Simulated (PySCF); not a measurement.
# Finite-field polarisability of Ca (calcium, neutral)

[Ar] 4s2, closed-shell 1S. All numbers are calculated (PySCF 2.14, the non-relativistic Hamiltonian (point nucleus), in dyall-av3z). Frozen: [Ar]. Energy changes in a uniform field (μhartree):

```tsv
axis	F (au)	HF	MP2	CCSD	CCSD(T)
x	0.001	-92.703	-87.231	-90.017	-90.017
x	0.002	-371.186	-349.234	-360.296	-360.296
```

Task: Derive α along x at CCSD(T) from the two fields.

Result: With ΔE = −αF²/2 − γF⁴/24, α = −(16 ΔE(F) − ΔE(2F))/(6F²) = 180.0 bohr³.

Task: And the mean polarisability at each level?

Result: HF 185.3, MP2 174.4, CCSD 180.0, CCSD(T) 180.0 bohr³. Reference: 160.8 ± 4 bohr³ (recommended; Schwerdtfeger and Nagle, table of static dipole polarizabilities (2023 update)).

CCSD(T) lies more than 5 % above the reference; correlation of the frozen inner shells, absent here, would lower it.
